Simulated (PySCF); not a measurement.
## How good is the calculation?

Atom-mapped SMILES (the numbers label the heavy atoms): `[Cl:1][c:2]1[cH:3][cH:4][cH:5][n:6][cH:7]1`; H(Xn) means a hydrogen on atom n.

Theoretical values (PySCF): PBE0/pcSseg-1 with gauge-including orbitals, coordinates at the PBE0-D3(BJ)/def2-SVP level. Non-relativistic Hamiltonian, one conformer, in vacuum.

Reference values: estimated from measurements, as parent shift plus tabulated substituent increment (solution, not stated per compound (mostly CDCl3 or CCl4); Pretsch, Buehlmann, Badertscher, Structure Determination of Organic Compounds, 4th ed. (2009)).
```
atoms  quantity  reference  computed  computed, scaled
   C7     δ ¹³C      149.5     155.6             149.7
   C5     δ ¹³C      148.4     152.9             147.2
   C3     δ ¹³C      135.5     141.3             135.9
   C2     δ ¹³C      131.8     142.8             132.2
   C4     δ ¹³C      124.3     128.9             123.9
H(C7)      δ ¹H       8.68      8.72              8.49
H(C5)      δ ¹H       8.54      8.61              8.38
H(C3)      δ ¹H       7.62      7.64              7.46
H(C4)      δ ¹H       7.30      7.19              7.03
```

Computed shifts are σ(ref) − σ with the named reference compound (TMS for H and C) calculated as an isolated molecule at the same level. The measured values may be among those fitted. Expected solution values come from regression of measured δ (H and C: mostly CDCl3, vs TMS) on computed σ: ¹³C: δ = 177.62 − 0.967σ -5.2 per attached Cl (rms 1.9 ppm, 903 shifts, 2.3 ppm with the 23 outliers that the fit left out); ¹H: δ = 29.91 − 0.950σ (rms 0.21 ppm, 511 shifts, 0.22 ppm with the 3 outliers that the fit left out). Occasional misses reach two or three times the rms, and more in compound classes unlike the fitted ones.

**Question.** How far are the unscaled ¹³C shifts from the references?

**Answer.** Mean signed difference +6.40 ppm, mean absolute 6.40 ppm over 5 comparisons; the largest is +11.0 ppm at C2 (aromatic carbon bearing chlorine).

**Question.** How far are the unscaled ¹H shifts from the references?

**Answer.** Mean signed difference +0.01 ppm, mean absolute 0.06 ppm over 4 comparisons; the largest is -0.11 ppm at H(C4) (hydrogen on an aromatic CH).

Carbons that carry Cl, above all several Cl atoms, come out too deshielded, partly because spin–orbit coupling is missing.

The PBE0/pcSseg-1 NMR shielding run behind this (11 atoms in its input) took 12 s (wall time) on one thread (processor not recorded).
